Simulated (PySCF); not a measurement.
Computed IR spectrum (relative IR intensity) of a molecule C₃H₄BNO₂. Coordinates come from a B3LYP-D3(BJ)/def2-SVP optimisation. Other conformers were not sampled. Computed with PySCF 2.14.0 with B3LYP-D3(BJ)/def2-SVP. Harmonic, unscaled wavenumbers; measured fundamentals usually lie a few per cent lower.

ν (cm⁻¹): 18 (w), 104 (vw), 144 (vw), 240 (w), 323 (vw), 469 (w), 596 (vw), 713 (m), 763 (w), 831 (m), 965 (m), 980 (w), 1002 (s), 1209 (w), 1266 (s), 1390 (w), 1397 (w), 1474 (vs), 1772 (m), 2379 (w), 2928 (m), 3035 (vw), 3626 (s) (against the strongest line: vs over 80 %, s over 45 %, m over 15 %, w over 4 %, vw less)

### Question
Identify the compound among the candidates.
A. C=CB(O)N=C=O
B. CB1N=C(C=O)O1
C. CB(C=O)OC#N
D. N#CCB(O)C=O

### Answer
D, N#CCB(O)C=O
